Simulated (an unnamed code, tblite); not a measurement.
Removing and adding an electron: `CN1C=CC(=C/C=C/c2scc[s+]2)C=C1`. Total charge 1; singlet. Geometry: PBE-D4/def2-SVP. The unnamed code, gas phase; energy differences of separate SCF runs; the oxidised species was run as a doublet alone; the reduced species was run as a doublet alone.

The xTB rows come from tblite.

Problem. Estimate orbital energies and vertical ionisation energies and electron affinities at: GFN1-xTB; GFN2-xTB; PBE-D4/def2-TZVP; PBE0-D4/def2-TZVP.

Solution. 
| level | −HOMO (eV) | vertical IE (eV) | −LUMO (eV) | vertical EA (eV) | HOMO–LUMO gap (eV) | IE − EA (eV) |
| --- | --- | --- | --- | --- | --- | --- |
| GFN1-xTB | 13.76 | 15.89 | 12.37 | 10.25 | 1.39 | 5.64 |
| GFN2-xTB | 12.82 | 14.83 | 11.50 | 9.47 | 1.32 | 5.35 |
| PBE-D4/def2-TZVP | 7.88 | 9.84 | 6.38 | 4.53 | 1.49 | 5.31 |
| PBE0-D4/def2-TZVP | 8.56 | 9.84 | 5.85 | 4.67 | 2.71 | 5.17 |

Relaxing the reduced species (PBE-D4/def2-SVP) changes its energy by -0.03 eV at PBE-D4/def2-TZVP, so the adiabatic electron affinity to this nearest minimum is 4.57 eV. At PBE0-D4/def2-TZVP it is 4.67 eV.   Raw xTB energy differences between charge states are shifted by several eV; the methods need an empirical correction for them.
